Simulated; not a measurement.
Species: Db+. Configuration: [Rn] 5f14 6d1.75 7s2 7p0.25 (fractional occupations, a model configuration).

Method: Dirac Kohn-Sham, LDA (Slater exchange, Perdew-Wang correlation), spin-unpolarised, spherical densities, point nucleus; open shells fill j = l - 1/2 first; computed with a radial shooting solver on a logarithmic mesh with Libxc functionals.

Energy parts (Ry):
| part | energy |
|---|---|
| total | -79546.7784 |
| kinetic | 107707.5631 |
| electron-nucleus | -214951.5112 |
| Hartree | 28894.5253 |
| exchange-correlation | -1197.3556 |

Orbitals (lengths in bohr, moments of r in powers of bohr; r(90%) holds 90 % of the orbital's charge):
\begin{tabular}{lrrr}
orbital & occ. & eigenvalue (Ry) & r(90%) \\ \hline
1s1/2 & 2 & -11885.22 & 0.0208 \\
2s1/2 & 2 & -2342.315 & 0.0727 \\
2p1/2 & 2 & -2265.980 & 0.0621 \\
2p3/2 & 4 & -1708.466 & 0.0784 \\
3s1/2 & 2 & -615.6137 & 0.177 \\
3p1/2 & 2 & -581.3576 & 0.169 \\
3p3/2 & 4 & -448.5105 & 0.199 \\
3d3/2 & 4 & -398.0420 & 0.177 \\
3d5/2 & 6 & -373.6623 & 0.185 \\
4s1/2 & 2 & -169.1738 & 0.368 \\
4p1/2 & 2 & -153.2676 & 0.367 \\
4p3/2 & 4 & -116.4032 & 0.424 \\
4d3/2 & 4 & -92.37987 & 0.423 \\
4d5/2 & 6 & -86.07128 & 0.438 \\
4f5/2 & 6 & -54.40082 & 0.426 \\
4f7/2 & 8 & -52.59871 & 0.433 \\
5s1/2 & 2 & -41.09406 & 0.725 \\
5p1/2 & 2 & -34.35831 & 0.750 \\
5p3/2 & 4 & -24.33200 & 0.869 \\
5d3/2 & 4 & -14.75790 & 0.956 \\
5d5/2 & 6 & -13.30398 & 0.996 \\
5f5/2 & 6 & -2.49762 & 1.38 \\
5f7/2 & 8 & -2.25205 & 1.43 \\
6s1/2 & 2 & -6.83744 & 1.57 \\
6p1/2 & 2 & -4.71169 & 1.75 \\
6p3/2 & 4 & -3.02501 & 2.14 \\
6d3/2 & 1.75 & -0.87912 & 3.36 \\
6d5/2 & 0 & -0.77840 & 3.62 \\
7s1/2 & 2 & -1.01758 & 4.16 \\
7p1/2 & 0.25 & -0.63184 & 5.13 \\
7p3/2 & 0 & -0.47359 & 6.15 \\
\end{tabular}

The highest occupied level is 7p1/2 at -8.597 eV. The configuration is held as typed, so some empty levels lie below it. The density falls to 0.001 e/bohr^3 at r = 4.55 bohr.

The run behind this took 0.27 s on one thread (processor not recorded).
